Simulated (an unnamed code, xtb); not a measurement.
One start relaxed at several levels (xtb for GFN2-xTB, else the unnamed code in def2-TZVP; the unnamed code runs restricted): C2H9FSi2 (intended: SMILES C[Si](C)(F)[SiH3]), positions of Si2 and C3 exchanged.

```xyz
14

C      1.2647     0.2975    -1.2827
Si    -1.6618     0.5859    -0.4778
C      0.0934     0.5212     0.1532
F      0.4564     1.9574     0.9583
Si     0.3111    -1.1978     1.5603
H      1.0252    -0.6482    -1.8108
H      2.3073     0.2572    -0.9060
H      1.1570     1.1504    -1.9837
H     -2.3570     0.7168     0.3767
H     -1.8993    -0.3601    -1.0065
H     -1.7714     1.4389    -1.1784
H     -0.0067    -2.4465     0.8520
H      1.6945    -1.2501     2.0553
H     -0.6134    -1.0227     2.6900
```
Charge 0, spin multiplicity 1.

Bonds are judged by distance (1.2 times the sum of covalent radii, 1.32 for bridging hydrogen, 1.5 where pieces are held stiffly; atoms across a flat four-ring of two O, N, S or halogen bridges, and doubly bridged s-block atoms, are not joined).

| level | first stationary point | lowering from it (kcal/mol) | final structure | point group | C–C bonds (Å) | C–F bonds (Å) | C–Si bonds (Å) | lowest mode (cm⁻¹) | rough cost (core-s, shared machine) |
|---|---|---|---|---|---|---|---|---|---|
| GFN2-xTB | minimum | 0.0 | CC(F)([SiH3])[SiH3] | Cs | 1.523 | 1.423 | 1.923 | 105 | - |
| PBE | minimum | 0.0 | CC(F)([SiH3])[SiH3] | Cs | 1.525 | 1.447 | 1.915 to 1.916 | 96 | 400 |
| PBE0 | minimum | 0.0 | CC(F)([SiH3])[SiH3] | Cs | 1.517 | 1.422 | 1.904 | 96 | 1000 |

GFN2-xTB: Another start of this set ends 33.3 kcal/mol lower at this level (the intended structure, SMILES C[Si](C)(F)[SiH3]; C1).
PBE: Another start of this set ends 70.4 kcal/mol lower at this level (the intended structure, SMILES C[Si](C)(F)[SiH3]; Cs).
PBE0: Another start of this set ends 72.2 kcal/mol lower at this level (the intended structure, SMILES C[Si](C)(F)[SiH3]; Cs).
